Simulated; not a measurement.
`F[SiH]([SiH3])O[SiH3]` + `N=CF` → `F/C=N/[SiH3]` + `F[SiH2]O[SiH3]` at 500 K and 1 bar (cleavage of the Si–Si bond).

Calculated with an electronic-structure code (gas phase, PBE0-D4/def2-TZVP geometries, no zero-point term in ΔE). CBS: MP2 limit from def2 TZ/QZ plus the TZ coupled-cluster correction, frozen cores. This one scheme is used for every species. One conformer a species, not always the lowest.

```tsv
species	CCSD(T)/CBS energy (Eh)	H − E (kJ/mol)	S (J/(mol·K))
`F[SiH]([SiH3])O[SiH3]`	-1046.55730	234.7	493.4
`N=CF`	-193.72220	108.9	274.9
`F/C=N/[SiH3]`	-484.01982	163.1	353.5
`F[SiH2]O[SiH3]`	-756.28164	174.7	408.2
```

H − E and S are ideal-gas, rigid-rotor, harmonic terms from PBE0-D4/def2-TZVP, for one conformer and one mirror image of each species. 1 Eh = 2625.50 kJ/mol, R = 8.31446 J/(mol·K).

Question: By hand: ΔE, ΔH, ΔS and ΔG.

Answer: ΔE = (-484.01982) + (-756.28164) − (-1046.55730) − (-193.72220) = -0.02196 Eh = -57.7 kJ/mol. Δ(H − E) = 163.1 + 174.7 − 234.7 − 108.9 = -5.8, so ΔH = -63.5 kJ/mol. ΔS = 353.5 + 408.2 − 493.4 − 274.9 = -6.6 J/(mol·K). ΔG = -63.5 − 500 × (-6.6)/1000 = -60.2 kJ/mol.

Question: By hand: the equilibrium constant, and the temperature at which ΔG would vanish if ΔH and ΔS stayed fixed.

Answer: log₁₀ K = −ΔG/(RT ln 10) = 6.3. ΔG = 0 at ΔH/ΔS = 9621 K, far beyond where these terms or the molecules hold.

The number of gas molecules stays the same, so ΔS is small and ΔH decides. A doubt of 5 kJ/mol in ΔE shifts log₁₀ K by 0.5 here. Other conformers and mirror images would add mixing entropy, several J/(mol·K) or more a flexible species. Modes under 60 cm⁻¹, often nearly free rotors, make the harmonic entropy too high. These are equilibria of isolated gas molecules and say nothing of rates. Largest T1 diagnostic: 0.014 (customary marks: 0.02 for closed shells, 0.045 for open ones).

Wall-clock times of runs on species here (5 to 12 atoms): PBE0-D4/def2-TZVP relaxation (4 runs), 7 to 78 s each; PBE0-D4/def2-TZVP vibrational analysis (4 runs), 18 s to 3.5 min each. They ran on 2 to 4 threads of various AMD EPYC and Arm Neoverse processors (where recorded). Some hosts were shared with other jobs. The program was a development build.
